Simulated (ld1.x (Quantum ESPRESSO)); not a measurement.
# Pm: PAW pseudisation with PBEsol, scalar-relativistic reference atom.

```json
{"Element": "Pm", "Generator": "ld1.x (Quantum ESPRESSO) 7.5", "Type": "PAW", "Functional": "PBEsol", "Relativity": "scalar-relativistic", "Frozen core": "[Xe]", "Valence charge": "7", "Reference configuration": "4f4 5d1 6s2 6p0", "Partial waves": "6s (bound): rcut 3.10, rcutus 3.55 bohr; 6s channel at 0.85 Ry: rcut 3.10, rcutus 3.55 bohr; 6p (bound, empty): rcut 2.95, rcutus 3.30 bohr; 6p channel at 1.5 Ry: rcut 2.95, rcutus 3.30 bohr; 5d (bound): rcut 2.65, rcutus 2.90 bohr; 5d channel at 3.7 Ry: rcut 2.65, rcutus 2.90 bohr; 4f (bound): rcut 0.80, rcutus 0.90 bohr; 4f channel at 1.5 Ry: rcut 0.80, rcutus 0.90 bohr", "Local potential": "all-electron potential smoothed inside 0.75 bohr (lloc = -1)", "Core correction": "Bessel-smoothed model core, default radius (core density twice the valence density)", "Augmentation charge": "PSQ, radius 0.80 bohr"}
```

All-electron outer shells of the reference configuration (PBEsol, scalar-relativistic, ld1.x):

```json
{"shell": "5s", "level (eV)": "-45.24", "outermost node (bohr)": "0.70", "outermost maximum (bohr)": "1.27"}
{"shell": "5p", "level (eV)": "-25.35", "outermost node (bohr)": "0.75", "outermost maximum (bohr)": "1.44"}
{"shell": "4f", "level (eV)": "-7.52", "outermost node (bohr)": "–", "outermost maximum (bohr)": "0.62"}
{"shell": "6s", "level (eV)": "-3.96", "outermost node (bohr)": "1.70", "outermost maximum (bohr)": "3.54"}
{"shell": "5d", "level (eV)": "-2.86", "outermost node (bohr)": "0.85", "outermost maximum (bohr)": "2.04"}
{"shell": "6p", "level (eV)": "-1.32", "outermost node (bohr)": "2.03", "outermost maximum (bohr)": "4.72"}
```

Q: Does this generation succeed?

A: No. ld1.x (Quantum ESPRESSO) 7.5 stopped with "run_pseudo: Errors in PS-KS equation": the pseudo-atom solver did not find the valence states with the expected number of nodes, which is the usual sign of a ghost state. Before that it printed "Warning: n=1, l=0 expected 0 nodes, found 1".

Cost: the calculation behind this lasted 0.99 s of wall time on one thread (processor not recorded).
